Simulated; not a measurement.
## Molecular dynamics of ClFH4N2Si

Input:

```yaml
crystal:
  periodic: [false, false, false]
  atoms:
    - { symbol: Si, position_ang: [0.060556, -0.093952, -0.039228] }
    - { symbol: Cl, position_ang: [-0.033986, -0.110459, 2.057256] }
    - { symbol: "N", position_ang: [1.614539, -0.019931, -0.771323] }
    - { symbol: H, position_ang: [2.274558, -0.789622, -0.634131] }
    - { symbol: H, position_ang: [2.099951, 0.880088, -0.815833] }
    - { symbol: F, position_ang: [-0.655457, 1.319261, -0.468487] }
    - { symbol: "N", position_ang: [-0.728677, -1.530671, -0.541158] }
    - { symbol: H, position_ang: [-1.4982, -1.920727, 0.006615] }
    - { symbol: H, position_ang: [-0.805184, -1.757486, -1.535811] }
basis:
  gaussian: { orbitals: def2-SVP }
hamiltonian:
  xc: blyp
md:
  timestep: 0.5
  n_steps: 300
  ensemble: nve
  temperature: 1000.0
  initial_velocities: maxwell_boltzmann
  seed: 442598
```

Run as:

```bash
$ dft run input.yaml --threads 2 --pin off --max-ram 3072MiB --backend cpu --events-out ev --progress --plain --runs-dir out
```

It starts from a relaxed structure.

Output, in part (step lines, the closing report, with atoms numbered from 0):

```
md step     0: t =     0.00 fs  T =  1000.0 K  F+E_penalty+E_count = -26154.67368768 eV  E_kin = 0.904820 eV  conserved = -26153.76886769 eV  (28 SCF iters)
md step     1: t =     0.50 fs  T =   981.8 K  F+E_penalty+E_count = -26154.65693555 eV  E_kin = 0.888366 eV  conserved = -26153.76856934 eV  (30 SCF iters)
md step     2: t =     1.00 fs  T =   933.3 K  F+E_penalty+E_count = -26154.61199663 eV  E_kin = 0.844424 eV  conserved = -26153.76757234 eV  (29 SCF iters)
md step     3: t =     1.50 fs  T =   871.2 K  F+E_penalty+E_count = -26154.55462654 eV  E_kin = 0.788309 eV  conserved = -26153.76631751 eV  (31 SCF iters)
md step     4: t =     2.00 fs  T =   816.6 K  F+E_penalty+E_count = -26154.50433629 eV  E_kin = 0.738888 eV  conserved = -26153.76544841 eV  (30 SCF iters)
md step     5: t =     2.50 fs  T =   783.9 K  F+E_penalty+E_count = -26154.47467988 eV  E_kin = 0.709289 eV  conserved = -26153.76539115 eV  (30 SCF iters)
md step     6: t =     3.00 fs  T =   774.6 K  F+E_penalty+E_count = -26154.46688834 eV  E_kin = 0.700851 eV  conserved = -26153.76603726 eV  (31 SCF iters)
md step     7: t =     3.50 fs  T =   778.5 K  F+E_penalty+E_count = -26154.47127746 eV  E_kin = 0.704371 eV  conserved = -26153.76690690 eV  (31 SCF iters)
[... lines left out ...]
md step   297: t =   148.50 fs  T =   375.8 K  F+E_penalty+E_count = -26154.10541752 eV  E_kin = 0.340007 eV  conserved = -26153.76541005 eV  (29 SCF iters)
md step   298: t =   149.00 fs  T =   395.3 K  F+E_penalty+E_count = -26154.12377977 eV  E_kin = 0.357696 eV  conserved = -26153.76608385 eV  (29 SCF iters)
md step   299: t =   149.50 fs  T =   426.5 K  F+E_penalty+E_count = -26154.15301383 eV  E_kin = 0.385929 eV  conserved = -26153.76708462 eV  (29 SCF iters)
md step   300: t =   150.00 fs  T =   453.0 K  F+E_penalty+E_count = -26154.17771130 eV  E_kin = 0.409880 eV  conserved = -26153.76783146 eV  (28 SCF iters)
Total energy: -26154.17803852 eV, -961.1483149770 hartree
Atom 0 at     0.048235    -0.139168     0.062373 Å, force     0.318669     0.479494    -2.916885 eV/Å
Atom 1 at     0.026151    -0.050556     2.102302 Å, force    -0.210687    -0.265386     0.583068 eV/Å
Atom 2 at     1.606066    -0.096627    -0.738702 Å, force    -1.205603     1.692114    -0.075083 eV/Å
Atom 3 at     2.335587    -0.742544    -0.490021 Å, force     0.792230    -0.109405     0.057267 eV/Å
Atom 4 at     1.866323     0.857001    -1.103018 Å, force     0.267550    -1.195589     0.541834 eV/Å
Atom 5 at    -0.702330     1.221983    -0.513923 Å, force     0.424265     0.148643     0.652535 eV/Å
Atom 6 at    -0.801700    -1.372899    -0.781012 Å, force    -0.712477    -1.553208     0.772270 eV/Å
Atom 7 at    -1.364434    -2.121740    -0.359346 Å, force    -0.092750     0.322553     0.212459 eV/Å
Atom 8 at    -0.522081    -1.720521    -1.705781 Å, force     0.418803     0.480783     0.172535 eV/Å
Dipole moment:     0.317865    -0.465570    -0.083989 e Å
```

The steps, from the saved trajectory:

```tsv
time (fs)	T (K)	potential energy less start (eV)	conserved less start (meV/atom)
0	1000	0.000	0.00
5	742	0.235	0.13
10	605	0.358	0.07
15	454	0.495	0.16
20	502	0.452	0.13
25	332	0.606	0.22
30	257	0.674	0.24
35	425	0.523	0.26
40	434	0.515	0.34
45	396	0.549	0.30
50	287	0.649	0.40
55	573	0.389	0.28
60	609	0.357	0.29
65	607	0.358	0.24
70	587	0.376	0.19
75	631	0.336	0.20
80	541	0.416	0.15
85	408	0.538	0.26
90	584	0.379	0.21
95	525	0.432	0.27
100	461	0.490	0.28
105	344	0.596	0.30
110	445	0.505	0.32
115	386	0.559	0.29
120	339	0.601	0.35
125	463	0.488	0.26
130	507	0.449	0.33
135	489	0.465	0.25
140	304	0.632	0.25
145	438	0.510	0.19
150	453	0.496	0.12
```

All steps were run. The conserved energy stayed within 0.42 meV per atom of its start (net change 0.12 meV per atom), so the integration is sound. Over the second half the temperature averaged 0.46 of the 1000 K drawn at the start: a run that starts near a minimum puts about half its kinetic energy into the potential. A run of 0.15 ps of so small a system gives no equilibrium averages.

The same pairs are bonded in the first frame and the last. Pairs count as bonded within 1.25 times the sum of covalent radii (0.12 Å more for H–H).

Last frame:

```xyz
9
Properties=species:S:1:pos:R:3
Si 0.048 -0.139 0.062
Cl 0.026 -0.051 2.102
N 1.606 -0.097 -0.739
H 2.336 -0.743 -0.490
H 1.866 0.857 -1.103
F -0.702 1.222 -0.514
N -0.802 -1.373 -0.781
H -1.364 -2.122 -0.359
H -0.522 -1.720 -1.706
```

Run time: 5.8 min on 2 threads of Intel(R) Xeon(R) Platinum 8488C (Sapphire Rapids) (shared host), peak memory 0.15 GiB.
